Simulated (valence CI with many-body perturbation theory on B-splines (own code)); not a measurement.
Level structure of Sg XXVI

Computed by relativistic CI+MBPT: three valence electrons over a frozen Dirac-Fock core [Xe] 4f14 5d10, a basis of 7 s, 7 p, 7 d, 7 f, 4 g, 2 h functions for each j, with the one-electron correlation potential Σ1, the two-electron term Σ2, the three-electron term Σ3, Breit, model QED; selected CI, second order for the rest, scaled by the run's own slope (own B-spline code, finite nucleus).

No measured levels were compared; by estimate terms of the open shell hold to a few per cent of their energy, and close levels can change places; configurations with another count of f electrons can be misplaced by thousands of cm⁻¹. Excitations out of the core, of the other parity, are not computed and may begin above about 138 eV (a cautious bound); beyond it only levels of the ground parity were kept, without lifetimes. The start configuration was taken from a lighter ion of the sequence.

Levels 136 to 180 of 196, with energies above the lowest level, (5f5/2 6s^2) J=5/2. "Leading %" is the weight of the configuration and term that name the level; weights of strongly mixed levels are sums over their largest components and can fall short. In the jj column 3d3/2^4 stands for four electrons in 3d with j = 3/2.

| No. | Configuration | Term | J | E (eV) | Leading % | Second component | Leading jj |
| --- | --- | --- | --- | --- | --- | --- | --- |
| 136 | 5f²6p | ²G° | 9/2 | 104.64 | 45 | 33 % 5f²6p ⁴G° | 5f5/2 5f7/2 6p3/2 (97 %) |
| 137 | 5f²6p | ⁴P° | 3/2 | 104.65 | 31 | 28 % 5f²6p ⁴S° | 5f5/2^2 6p3/2 (60 %) |
| 138 | 5f²6p | ²F° | 5/2 | 104.65 | 38 | 11 % 5f²6p ²D° | 5f5/2 5f7/2 6p3/2 (93 %) |
| 139 | 5f6s6p | ²G | 9/2 | 104.96 | 81 | 13 % 5f6s6p ⁴G | 5f7/2 6s 6p3/2 (98 %) |
| 140 | 5f²6p | ²S° | 1/2 | 105.38 | 38 | 23 % 5f²6p ⁴P° | 5f5/2 5f7/2 6p3/2 (97 %) |
| 141 | 5f²6p | ²G° | 7/2 | 105.54 | 32 | 28 % 5f²6p ⁴F° | 5f5/2 5f7/2 6p3/2 (96 %) |
| 142 | 5f6s6p | ²D | 5/2 | 105.63 | 77 | 10 % 5f6s6p ⁴D | 5f7/2 6s 6p3/2 (98 %) |
| 143 | 5f²6p | ²I° | 13/2 | 105.83 | 64 | 19 % 5f²6p ²K° | 5f5/2 5f7/2 6p3/2 (96 %) |
| 144 | 5f²6p | ²H° | 11/2 | 105.94 | 43 | 27 % 5f²6p ²I° | 5f5/2 5f7/2 6p3/2 (90 %) |
| 145 | 5f²6p | ⁴I° | 15/2 | 106.44 | 70 | 30 % 5f²6p ²K° | 5f5/2 5f7/2 6p3/2 (67 %) |
| 146 | 5f²6p | ⁴D° | 7/2 | 106.90 | 46 | 18 % 5f²6p ²G° | 5f5/2 5f7/2 6p3/2 (94 %) |
| 147 | 5f²6p | ²P° | 3/2 | 106.95 | 39 | 28 % 5f²6p ²D° | 5f5/2 5f7/2 6p3/2 (70 %) |
| 148 | 5f²6p | ²D° | 5/2 | 108.04 | 43 | 17 % 5f²6p ⁴P° | 5f5/2 5f7/2 6p3/2 (91 %) |
| 149 | 5f²6p | ²G° | 9/2 | 108.15 | 48 | 24 % 5f²6p ²H° | 5f5/2 5f7/2 6p3/2 (56 %) |
| 150 | 5f²6p | ⁴D° | 5/2 | 108.22 | 52 | 30 % 5f²6p ⁴P° | 5f5/2 5f7/2 6p3/2 (96 %) |
| 151 | 5f²6p | ²D° | 3/2 | 108.72 | 52 | 17 % 5f²6p ⁴P° | 5f5/2 5f7/2 6p3/2 (89 %) |
| 152 | 5f²6p | ²I° | 13/2 | 109.02 | 48 | 41 % 5f²6p ⁴H° | 5f7/2^2 6p3/2 (92 %) |
| 153 | 5f²6p | ²H° | 11/2 | 109.54 | 50 | 31 % 5f²6p ⁴G° | 5f7/2^2 6p3/2 (94 %) |
| 154 | 5f²6p | ²P° | 1/2 | 109.56 | 54 | 18 % 5f²6p ⁴P° | 5f5/2 5f7/2 6p3/2 (74 %) |
| 155 | 5f²6p | ⁴F° | 9/2 | 109.79 | 34 | 32 % 5f²6p ²G° | 5f7/2^2 6p3/2 (71 %) |
| 156 | 5f²6p | ²D° | 5/2 | 109.94 | 39 | 32 % 5f²6p ²F° | 5f7/2^2 6p3/2 (94 %) |
| 157 | 5f²6p | ²H° | 11/2 | 110.27 | 44 | 20 % 5f²6p ²I° | 5f7/2^2 6p3/2 (89 %) |
| 158 | 5f²6p | ²F° | 7/2 | 110.64 | 53 | 17 % 5f²6p ⁴D° | 5f7/2^2 6p3/2 (96 %) |
| 159 | 5f²6p | ²K° | 15/2 | 110.79 | 70 | 30 % 5f²6p ⁴I° | 5f7/2^2 6p3/2 (67 %) |
| 160 | 5f²6p | ²P° | 1/2 | 112.32 | 77 | 13 % 5f²6p ²S° | 5f7/2^2 6p3/2 (74 %) |
| 161 | 5f²6p | ²H° | 9/2 | 112.66 | 49 | 30 % 5f²6p ²G° | 5f7/2^2 6p3/2 (84 %) |
| 162 | 5f²6p | ²F° | 7/2 | 112.67 | 47 | 39 % 5f²6p ⁴D° | 5f7/2^2 6p3/2 (98 %) |
| 163 | 5f²6p | ²P° | 3/2 | 113.62 | 51 | 31 % 5f²6p ²D° | 5f7/2^2 6p3/2 (86 %) |
| 164 | 5f²6p | ²D° | 5/2 | 114.02 | 54 | 26 % 5f²6p ⁴P° | 5f7/2^2 6p3/2 (96 %) |
| 165 | 5f²6p | ²P° | 3/2 | 118.86 | 80 | 6 % 5f²6p ⁴P° | 5f7/2^2 6p3/2 (92 %) |
| 166 | 6s6p² | ⁴P | 3/2 | 131.92 | 89 | 8 % 6s6p² ²D | 6s 6p1/2 6p3/2 (100 %) |
| 167 | 6s6p² | ²D | 5/2 | 135.22 | 61 | 38 % 6s6p² ⁴P | 6s 6p1/2 6p3/2 (98 %) |
| 168 | 5f6p² | ²G° | 7/2 | 136.62 | 53 | 41 % 5f6p² ⁴G° | 5f5/2 6p1/2 6p3/2 (98 %) |
| 169 | 5f6p² | ⁴G° | 5/2 | 136.68 | 47 | 30 % 5f6p² ²D° | 5f5/2 6p1/2 6p3/2 (100 %) |
| 170 | 5f6p² | ⁴F° | 3/2 | 137.88 | 59 | 21 % 5f6p² ⁴D° | 5f5/2 6p1/2 6p3/2 (100 %) |
| 171 | 5f6p² | ²F° | 5/2 | 138.60 | 61 | 16 % 5f6p² ⁴F° | 5f5/2 6p1/2 6p3/2 (97 %) |
| 172 | 5f6p² | ²H° | 9/2 | 138.66 | 54 | 23 % 5f6p² ²G° | 5f5/2 6p1/2 6p3/2 (94 %) |
| 173 | 5f6p² | ²F° | 7/2 | 139.36 | 34 | 20 % 5f6p² ²G° | 5f5/2 6p1/2 6p3/2 (93 %) |
| 174 | 5f6p² | ²D° | 3/2 | 139.83 | 56 | 19 % 5f6p² ⁴D° | 5f5/2 6p1/2 6p3/2 (97 %) |
| 175 | 5f6p² | ²P° | 1/2 | 140.70 | 61 | 37 % 5f6p² ⁴D° | 5f5/2 6p1/2 6p3/2 (97 %) |
| 176 | 5f6p² | ⁴D° | 7/2 | 143.25 | 44 | 36 % 5f6p² ²G° | 5f7/2 6p1/2 6p3/2 (94 %) |
| 177 | 5f6p² | ²D° | 5/2 | 143.45 | 49 | 33 % 5f6p² ⁴D° | 5f7/2 6p1/2 6p3/2 (98 %) |
| 178 | 5f6p² | ⁴F° | 9/2 | 143.48 | 42 | 41 % 5f6p² ⁴G° | 5f7/2 6p1/2 6p3/2 (99 %) |
| 179 | 5f6p² | ²F° | 7/2 | 144.20 | 69 | 12 % 5f6p² ⁴F° | 5f7/2 6p1/2 6p3/2 (96 %) |
| 180 | 5f6p² | ²G° | 9/2 | 144.40 | 70 | 13 % 5f6p² ⁴F° | 5f7/2 6p1/2 6p3/2 (94 %) |

Where two levels of one J and parity lie close, their mixing, g and order are uncertain.

The calculation behind this took 5.2 min of wall time on one thread of Intel Xeon at 2.3 GHz. The host was shared with other jobs.
